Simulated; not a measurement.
`B1C[SiH2]C1` and `Cl[SiH]1CBC1` differ in one atom or group.

PBE0-D4/def2-TZVP geometries, multiplicity 1.

| property | `B1C[SiH2]C1` |
| --- | --- |
| LUMO energy (PBE/def2-TZVPP) / eV | -1.89 |
| HOMO–LUMO gap (PBE0/def2-TZVPP) / eV | 6.98 |
| HOMO energy (B3LYP/def2-TZVPP) / eV | -7.74 |
| LUMO energy (ωB97M-V/def2-TZVPP) / eV | 0.94 |
| LUMO energy (PBE0/def2-TZVPP) / eV | -0.96 |
| HOMO energy (PBE/def2-TZVPP) / eV | -6.71 |

Q: Give the same properties after the change, and the shifts. (Estimate.)

A: the program gave:
```tsv
property	`Cl[SiH]1CBC1`	shift
LUMO energy (PBE/def2-TZVPP) / eV	-2.49	-0.60
HOMO–LUMO gap (PBE0/def2-TZVPP) / eV	6.53	-0.45
HOMO energy (B3LYP/def2-TZVPP) / eV	-7.87	-0.13
LUMO energy (ωB97M-V/def2-TZVPP) / eV	0.40	-0.54
LUMO energy (PBE0/def2-TZVPP) / eV	-1.55	-0.59
HOMO energy (PBE/def2-TZVPP) / eV	-6.83	-0.12
```

With PBE0 the HOMO falls by 0.14 eV and the LUMO falls by 0.59 eV, so the gap narrows by about 0.45 eV. PBE moves the HOMO by -0.12 eV and ωB97M-V by -0.11 eV.

B3LYP here is the variant with VWN-RPA as its local correlation; programs differ in this.

Positive LUMOs are unbound, so they and the gaps depend on the basis.

Wall times of runs on species here (11 atoms): PBE0-D4/def2-TZVPP single point (2 runs), 3.5 to 6 s each on 2 to 4 threads; PBE0-D4/def2-TZVP vibrational analysis, 3.4 min on 2 threads. The processor was Arm Neoverse V1. The hosts were shared, so the times are rough. The program was a development build.
